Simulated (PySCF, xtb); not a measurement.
C5H7F, SMILES FC(/C=C/C)=C. The values are those of a single conformer.

Harmonic wavenumbers (cm⁻¹) from xtb with GFN2-xTB at its own minimum, in rising order: 104, 170, 172, 182, 359, 404, 544, 576, 694, 762, 854, 870, 927, 992, 993, 1030, 1130, 1241, 1270, 1294, 1379, 1399, 1470, 1478, 1674, 1686, 2997, 3013, 3042, 3068, 3083, 3137, 3176.

Q: What does PySCF with PBE-D3(BJ)/def2-SVP give at its own minimum? (Estimate from the structure and the level; the computed values follow.)

A: 130, 176, 187, 216, 367, 416, 574, 593, 697, 793, 816, 854, 918, 954, 958, 1008, 1100, 1227, 1266, 1319, 1340, 1348, 1396, 1407, 1641, 1692, 2954, 3019, 3064, 3095, 3101, 3113, 3222. Paired by order, the mean absolute difference is 26 cm⁻¹ and the zero-point energies are 64.6 and 64.3 kcal/mol.
